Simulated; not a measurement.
CaCl₂, triplet, at a GFN2-xTB geometry (such geometries of metal compounds can be far from the true shape) (a higher spin typed on purpose: for a closed-shell molecule this is an excited state).

Here is a job for the program.
Input:
```yaml
crystal:
  periodic: [false, false, false]
  atoms:
    - {symbol: Ca, position_ang: [0.43095307, -1.37044244, -0.06015462]}
    - {symbol: Cl, position_ang: [0.64352842, 1.12762644, -0.86225411]}
    - {symbol: Cl, position_ang: [-1.15053203, 0.48465879, 0.93302425]}
basis:
  gaussian:
    orbitals: STO-3G
hamiltonian:
  xc: {name: wB97X-V}
magnetization: {spin_polarized: true, initial_magnetization: 2}
```

What does this run give for the <S^2>, number of basis functions, total energy?


The <S^2> is 2.001, the number of basis functions is 31 and the total energy is -1580.9652 Eh.
